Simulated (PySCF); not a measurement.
BrFGaH2N. Atoms are numbered in the order given.

```xyz
6

Ga    -0.0306    -0.7470     0.0000
F     -1.6088    -1.5090     0.0000
Br     0.0497     1.5320     0.0000
N      1.4218    -1.8028     0.0000
H      2.3702    -1.4466     0.0000
H      1.3679    -2.8151     0.0000
```

Geometry optimised at B3LYP-D3(BJ)/def2-SVP. The structure was generated by enumeration; whether it is a known compound was not checked. Other conformers were not sampled.

These are B3LYP/def2-TZVP run with PySCF values and carry that method's errors.

ESP charges are fitted to the potential on shells at 1.4 to 2.0 van der Waals radii. Atomic charges (e):

```json
[
 {"atom": "Ga1", "ESP fit": "0.88", "meta-Löwdin": "0.90", "Löwdin": "[?]", "IAO": "1.01"},
 {"atom": "F2", "ESP fit": "-0.39", "meta-Löwdin": "-0.50", "Löwdin": "-0.12", "IAO": "-0.53"},
 {"atom": "Br3", "ESP fit": "-0.23", "meta-Löwdin": "-0.24", "Löwdin": "0.19", "IAO": "-0.23"},
 {"atom": "N4", "ESP fit": "-1.06", "meta-Löwdin": "-0.66", "Löwdin": "[?]", "IAO": "-0.81"},
 {"atom": "H5", "ESP fit": "0.37", "meta-Löwdin": "0.25", "Löwdin": "[?]", "IAO": "0.28"},
 {"atom": "H6", "ESP fit": "0.43", "meta-Löwdin": "0.25", "Löwdin": "[?]", "IAO": "0.28"}
]
```

### Question
Complete the blanks. (Estimate from the structure and the level; the computed values follow.)

### Answer

- Ga1, Löwdin: -0.12
- N4, Löwdin: -0.29
- H5, Löwdin: 0.16
- H6, Löwdin: 0.17
